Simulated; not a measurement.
The lawrencium ion Lr2+, 101 electrons, occupied as [Rn] 5f14 7s1 (the NIST ground configuration). Method: Dirac Kohn-Sham, BLYP, spin-unpolarised, spherical densities, point nucleus; computed with a radial shooting solver on a logarithmic mesh with Libxc functionals.

X-ray form factor f0, the Fourier transform of the density (f0(0) = 101):

sin(theta)/lambda (1/angstrom),f0 (electrons)
0.05,99.973
0.1,97.161
0.15,93.159
0.2,88.538
0.25,83.701
0.3,78.908
0.4,70.061
0.5,62.600
0.6,56.484
0.8,47.241
1,40.577
1.25,34.313
1.5,29.301
2,21.535

The calculation behind this took 0.29 s of wall time on one thread (processor not recorded).
